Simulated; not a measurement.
Results of a calculation; reference values are marked as such.
Sg I, 106 electrons, occupied as [Hg] 5f14 6p5 6d4 7s2 7d1 (not the ground configuration). Code: a radial shooting solver on a logarithmic mesh with Libxc functionals. Model: scalar-relativistic Kohn-Sham, PBE, spin-polarised, spherical densities, finite nucleus; open shells are filled with parallel spins first (spin-orbit coupling, left out, can overturn this in heavy ions); Fermi nuclear charge, rms radius 5.97 fm (estimated from 0.836 A^(1/3) + 0.57 fm).

Local quantities along the radius. ELF = 1/(1 + alpha^2) is the electron localisation function; alpha = (tau - tau_W)/tau_unif compares the Pauli kinetic energy density with that of the uniform gas (summed over spins). tau is taken from the large components.

r (bohr),ELF,alpha
0.00115,1.000,0.02082
0.001635,0.999,0.02836
0.002325,0.998,0.04180
0.003305,0.995,0.06847
0.0047,0.984,0.1286
0.006736,0.923,0.2885
0.009579,0.670,0.7025
0.01362,0.357,1.341
0.01937,0.431,1.150
0.02776,0.713,0.6352
0.03947,0.695,0.6631
0.05612,0.371,1.303
0.0798,0.540,0.9234
0.1135,0.669,0.7029
0.1626,0.330,1.425
0.2313,0.671,0.7003
0.3288,0.508,0.9843
0.4676,0.412,1.195
0.6702,0.624,0.7769
0.9529,0.457,1.089
1.355,0.472,1.058
1.927,0.398,1.230
2.74,0.449,1.108
3.927,0.214,1.915
5.583,0.007,11.79
7.939,0.061,3.910
11.29,0.084,3.296
16.18,0.020,6.947
23.01,0.001,34.35

On this mesh the ELF has minima near r = 0.016, 0.056, 0.16, 0.39, 1.9, 5.6 bohr, which separate the shells, and maxima near 0.033 (0.75), 0.095 (0.68), 0.28 (0.69), 0.67 (0.62), 1.4 (0.47), 2.7 (0.45).

The calculation behind this took 0.45 s of wall time on one thread of Arm Neoverse V2. The host was shared, so the time is rough.
